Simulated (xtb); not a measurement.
xtb input (GFN1-xTB):

```bash
xtb mol.xyz --gfn 1 --sp --chrg -1 --uhf 0
```
mol.xyz:
```
4

I     -1.85979164     0.09530544     0.01461599
C     -0.00420179    -1.24815986     0.21982951
I      1.86058508     0.07601455    -0.02380418
H     -0.01684171    -1.59100025    -0.83200298
```

Output:

```
           -------------------------------------------------
          |                Calculation Setup                |
           -------------------------------------------------

           -------------------------------------------------
          |                 G F N 1 - x T B                 |
           -------------------------------------------------

        Reference                      10.1021/acs.jctc.7b00118
      * Hamiltonian:
        H0-scaling (s, p, d)           1.850000    2.250000    2.000000
        zeta-weighting                 0.000000
      * Dispersion:
        s8                             2.400000
        a1                             0.630000
        a2                             5.000000
        s9                             0.000000
      * Repulsion:
        kExp                           1.500000
        rExp                           1.000000
      * Coulomb:
        alpha                          2.000000
        third order                    atomic
        anisotropic                    false
      * Halogen bond correction:
        rad-scale                      1.300000
        damping                        0.440000

          ...................................................
          :                      SETUP                      :
          :.................................................:
          :  # basis functions                  26          :
          :  # atomic orbitals                  24          :
          :  # shells                           10          :
          :  # electrons                        20          :
          :  # halogen bonds                     0          :
          :  max. iterations                   250          :
          :  Hamiltonian                  GFN1-xTB          :
          :  restarted?                      false          :
          :  GBSA solvation                  false          :
          :  PC potential                    false          :
          :  electronic temp.          300.0000000     K    :
          :  accuracy                    1.0000000          :
          :  -> integral cutoff          0.2500000E+02      :
          :  -> integral neglect         0.1000000E-07      :
          :  -> SCF convergence          0.1000000E-05 Eh   :
          :  -> wf. convergence          0.2000000E-04 e    :
          :  Broyden damping             0.4000000          :
          :  net charge                         -1          :
          :  unpaired electrons                  0          :
          ...................................................

 iter      E             dE          RMSdq      gap      omega  full diag
   1    -10.4300326 -0.104300E+02  0.113E+01    2.31       0.0  T
   2    -10.6055789 -0.175546E+00  0.434E+00    2.63       1.0  T
   3    -10.6808176 -0.752387E-01  0.187E+00    2.95       1.0  T
   4    -10.6775757  0.324191E-02  0.107E+00    2.99       1.0  T
   5    -10.6809011 -0.332534E-02  0.133E-01    2.94       1.0  T
   6    -10.6809847 -0.835968E-04  0.243E-02    2.95       2.1  T
   7    -10.6809849 -0.250136E-06  0.175E-02    2.95       2.9  T
   8    -10.6809856 -0.732913E-06  0.621E-03    2.95       8.0  T
   9    -10.6809857 -0.105859E-06  0.106E-05    2.95    4719.5  T
  10    -10.6809857 -0.373035E-12  0.154E-06    2.95   32555.0  T

   *** convergence criteria satisfied after 10 iterations ***

         #    Occupation            Energy/Eh            Energy/eV
      -------------------------------------------------------------
         1        2.0000           -0.6078878             -16.5415
       ...           ...                  ...                  ...
         4        2.0000           -0.2148330              -5.8459
         5        2.0000           -0.2031894              -5.5291
         6        2.0000           -0.1732058              -4.7132
         7        2.0000           -0.1494683              -4.0672
         8        2.0000           -0.1435001              -3.9048
         9        2.0000           -0.1377470              -3.7483
        10        2.0000           -0.1060522              -2.8858 (HOMO)
        11                          0.0024180               0.0658 (LUMO)
        12                          0.0212943               0.5794
        13                          0.1681346               4.5752
        14                          0.1812384               4.9317
        15                          0.1871984               5.0939
       ...                                ...                  ...
        24                          0.5661727              15.4063
      -------------------------------------------------------------
                  HL-Gap            0.1084702 Eh            2.9516 eV
             Fermi-level           -0.0518171 Eh           -1.4100 eV

 SCC (total)                   0 d,  0 h,  0 min,  0.006 sec
 SCC setup                      ...        0 min,  0.000 sec (  1.893%)
 Dispersion                     ...        0 min,  0.000 sec (  1.104%)
 classical contributions        ...        0 min,  0.000 sec (  0.490%)
 integral evaluation            ...        0 min,  0.002 sec ( 26.893%)
 iterations                     ...        0 min,  0.002 sec ( 34.197%)
 molecular gradient             ...        0 min,  0.002 sec ( 32.014%)
 printout                       ...        0 min,  0.000 sec (  3.156%)

         :::::::::::::::::::::::::::::::::::::::::::::::::::::
         ::                     SUMMARY                     ::
         :::::::::::::::::::::::::::::::::::::::::::::::::::::
         :: total energy             -10.662995935130 Eh    ::
         :: gradient norm              0.046684551802 Eh/a0 ::
         :: HOMO-LUMO gap              2.951624269191 eV    ::
         ::.................................................::
         :: SCC energy               -10.680985741605 Eh    ::
         :: -> electrostatic           0.136381244024 Eh    ::
         :: repulsion energy           0.019524390390 Eh    ::
         :: dispersion energy         -0.001534583915 Eh    ::
         :: halogen bond corr.         0.000000000000 Eh    ::
         :: add. restraining           0.000000000000 Eh    ::
         :: total charge              -1.000000000000 e     ::
         :::::::::::::::::::::::::::::::::::::::::::::::::::::

           -------------------------------------------------
          |                Property Printout                |
           -------------------------------------------------

    * Orbital Energies and Occupations

         #    Occupation            Energy/Eh            Energy/eV
      -------------------------------------------------------------
         1        2.0000           -0.6078878             -16.5415
         2        2.0000           -0.6078431             -16.5403
         3        2.0000           -0.3167097              -8.6181
         4        2.0000           -0.2148330              -5.8459
         5        2.0000           -0.2031894              -5.5291
         6        2.0000           -0.1732058              -4.7132
         7        2.0000           -0.1494683              -4.0672
         8        2.0000           -0.1435001              -3.9048
         9        2.0000           -0.1377470              -3.7483
        10        2.0000           -0.1060522              -2.8858 (HOMO)
        11                          0.0024180               0.0658 (LUMO)
        12                          0.0212943               0.5794
        13                          0.1681346               4.5752
        14                          0.1812384               4.9317
        15                          0.1871984               5.0939
        16                          0.1908235               5.1926
Note: The following floating-point exceptions are signalling: IEEE_DENORMAL
normal termination of xtb
        17                          0.1936213               5.2687
        18                          0.2005374               5.4569
        19                          0.2060249               5.6062
        20                          0.2326017               6.3294
        21                          0.2471020               6.7240
       ...                                ...                  ...
        24                          0.5661727              15.4063
      -------------------------------------------------------------
                  HL-Gap            0.1084702 Eh            2.9516 eV
             Fermi-level           -0.0518171 Eh           -1.4100 eV

  Mulliken/CM5 charges         n(s)   n(p)   n(d)
     1I    -0.28937 -0.27783   1.997  5.235  0.058
     2C    -0.36065 -0.43478   1.437  2.923  0.000
     3I    -0.28937 -0.27783   1.997  5.235  0.058
     4H    -0.06061 -0.00956   1.061  0.000  0.000

Wiberg/Mayer (AO) data.
largest (>0.10) Wiberg bond orders for each atom

 ---------------------------------------------------------------------------
     #   Z sym  total        # sym  WBO       # sym  WBO       # sym  WBO
 ---------------------------------------------------------------------------
     1  53 I    1.097 --     2 C    1.010
     2   6 C    3.049 --     4 H    1.029     1 I    1.010     3 I    1.010
     3  53 I    1.097 --     2 C    1.010
     4   1 H    1.061 --     2 C    1.029
 ---------------------------------------------------------------------------

Topologies differ in total number of bonds
Writing topology from bond orders to xtbtopo.mol

 dipole moment from electron density (au)
     X       Y       Z
  -0.0005   1.3662  -0.7344  total (Debye):    3.942

           -------------------------------------------------
          | TOTAL ENERGY              -10.662995935130 Eh   |
          | GRADIENT NORM               0.046684551802 Eh/α |
          | HOMO-LUMO GAP               2.951624269191 eV   |
           -------------------------------------------------

------------------------------------------------------------------------
------------------------------------------------------------------------
 total:
 SCF:
```
